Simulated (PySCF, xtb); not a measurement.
Ga(H)(OH)(OMe) (CH₅GaO₂), SMILES C[O][GaH][OH]. The values are those of a single conformer.

Harmonic wavenumbers (cm⁻¹) from GFN2-xTB run with xtb at its own minimum, in rising order: 80, 81, 169, 221, 289, 329, 428, 450, 537, 585, 1078, 1128, 1130, 1405, 1472, 1475, 1904, 2937, 2945, 2952, 3678.

What does PBE0-D3(BJ)/def2-SVP run with PySCF give at its own minimum? (The exact figures need the calculation; the answer reports its results.)

75, 130, 141, 279, 339, 475, 595, 637, 712, 788, 1163, 1181, 1212, 1474, 1474, 1478, 2055, 3007, 3091, 3098, 3926. Paired by order, the mean absolute difference is 101 cm⁻¹ and the zero-point energies are 36.1 and 39.1 kcal/mol.
